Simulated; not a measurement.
Reactions of C2H4ClFSi (`C=C[SiH](F)Cl`).

Isolated molecules relaxed with PBE0-D4/def2-TZVP; ΔE leaves out vibrations. CCSD(T)/CBS is the MP2 limit (def2-TZVPP, def2-QZVPP) plus CCSD(T) − MP2 in def2-TZVPP, frozen cores. This one scheme is used for every species, atoms too. Open shells (•) are unrestricted, without spin–orbit coupling. One conformer a species, not always the lowest.

| reaction | CCSD(T)/CBS(def2) (kJ/mol) |
| --- | --- |
| `C=C[SiH](F)Cl` → H• + `C=C[Si](F)Cl`• | ? |
| `C=C[SiH](F)Cl` + H₂ → `C=C[SiH2]Cl` + H–F | 125 |
| `C=C[SiH](F)Cl` + HCl → `C=C[SiH](Cl)Cl` + H–F | 41 |
| `C=C[SiH](F)Cl` + `[CH3]`• → `C=C[Si](F)Cl`• + CH₄ | -53 |
| `C=C[SiH](F)Cl` → `F[Si]Cl` + ethylene | 158 |
| `C=C[SiH](F)Cl` + `[SiH3]`• → `C=C[Si](F)Cl`• + SiH₄ | 13 |
| `C=C[SiH](F)Cl` + H–F → `C=C[SiH](F)F` + HCl | -44 |
| `C=C[SiH](F)Cl` + H–F → `C=CF` + `F[SiH2]Cl` | ? |
| `C=C[SiH](F)Cl` → `F[C@H]1C[Si@@H]1Cl` | ? |
| `C=C[SiH](F)Cl` + `N=C=O` → `O=C=N[SiH](F)Cl` + ethylene | -91 |

Fill in the missing values. (Best estimate.)

The program gave: `C=C[SiH](F)Cl` → H• + `C=C[Si](F)Cl`•: +419.5 kJ/mol; `C=C[SiH](F)Cl` + H–F → `C=CF` + `F[SiH2]Cl`: +90.0 kJ/mol; `C=C[SiH](F)Cl` → `F[C@H]1C[Si@@H]1Cl`: +296.2 kJ/mol.

Largest T1 diagnostic: 0.022, for `C=C[Si](F)Cl`•.

Wall times of runs on species here (2 to 9 atoms): PBE0-D4/def2-TZVPP single point (19 runs), 0.05 to 4.4 s each; PBE0-D4/def2-TZVP vibrational analysis (18 runs), 0.15 s to 3.5 min each. They ran on 2 to 4 threads of various AMD EPYC, Arm Neoverse and Intel Xeon processors (where recorded). Some hosts were shared, so the times are rough. The program was a development build.
